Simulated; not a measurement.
Cn, configuration [Rn] 5f14 6d10 7s2 (a chosen configuration; the ground configuration is not known). Calculated with a radial shooting solver on a logarithmic mesh with Libxc functionals: scalar-relativistic Kohn-Sham, exchange-only r2SCAN, spin-unpolarised, spherical densities, finite nucleus; meta-GGA in the generalised Kohn-Sham scheme; Fermi nuclear charge, rms radius 6.07 fm (estimated from 0.836 A^(1/3) + 0.57 fm).

X-ray form factor f0, the Fourier transform of the density (f0(0) = 112):

sin(theta)/lambda (1/angstrom)  f0 (electrons)
0.05                                   110.600
0.1                                    106.849
0.15                                   101.735
0.2                                     96.170
0.25                                    90.708
0.3                                     85.587
0.4                                     76.548
0.5                                     68.940
0.6                                     62.481
0.8                                     52.203
1                                       44.582
1.25                                    37.688
1.5                                     32.608
2                                       24.846

The run behind this needed 0.16 s of wall time on one thread (processor not recorded).
